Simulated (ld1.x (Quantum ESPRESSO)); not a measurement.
**Pseudopotential generation for Fr: TM, BLYP, fully relativistic.**

Fr (Z = 87), norm-conserving Troullier–Martins (Kleinman–Bylander form), made with ld1.x (Quantum ESPRESSO) 7.5 (BLYP, fully relativistic). Core [Xe] 4f14 5d10, reference 6s2 6p6 6d0 7s0 7p0 (charge +1). Waves: 6p (bound): rc 2.50 bohr; 6d (bound, empty): rc 3.50 bohr; 6s (bound): rc 1.95 bohr. Local part: the s channel. Core correction: a·sin(br)/r model core inside 1.60 bohr.

Open shells are filled in proportion to 2j + 1 (rel_dist='average').

What the tests gave:

* Ghost test: no extra level below or beside the all-electron valence levels (p1/2, p3/2, d3/2, d5/2, s, f tested) (spherical-Bessel basis up to 400 Ry, 20 bohr box)
* Configuration tests: 5 of 7 tests not solved or not reliable; not counted: 6s1 6p6 6d0 7s1 7p0 (solver errors, printed error -2.5 eV); 6s2 6p5 6d0 7s1 7p0 (solver errors, printed error -2.4 eV); 6s2 6p6 6d0 7s1 7p0 (solver errors, printed error -1.9 eV); 2 more

Generation and tests took about 2.7 s on one core of a shared server CPU.
